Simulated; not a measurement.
Candidate structures and what became of them. [La(OH)2]+. Multiplicity 1 throughout.

Calculation: PBE/def2-TZVP with def2 ECPs, restricted.

```
      start                                                                                                 first stationary point         final structure  point group  ΔE (kcal/mol)
-  --------  ---------------------------------------------------------------------------------------------------------------------  ----------------------  -----------  -------------
A  bent 150                                                                                                                minimum  same bonds, bent, 109°          C2v            0.0
B  bent 120                                                                                                                minimum  same bonds, bent, 109°          C2v            0.0
C    linear  saddle of order 2 (D∞h; linear; against the end: La–O 2.15 against 2.09 Å; sorted bond angles differing by up to 71°)  same bonds, bent, 109°          C2v            0.0
D   bent 90                                                                                                                minimum  same bonds, bent, 109°          C2v            0.0
```

A symmetric start tends to keep its symmetry and may stop on a saddle point; such points were followed down their imaginary modes. ΔE is the electronic energy of the final structure above the lowest one found. Bonds are judged by distance (1.2 times the sum of covalent radii, 1.32 for bridging hydrogen, 1.5 where pieces are held stiffly; atoms across a flat four-ring of two O, N, S or halogen bridges, and doubly bridged s-block atoms, are not joined). These are local relaxations, not a global search.
Spin–orbit coupling is left out, which matters for heavy atoms.
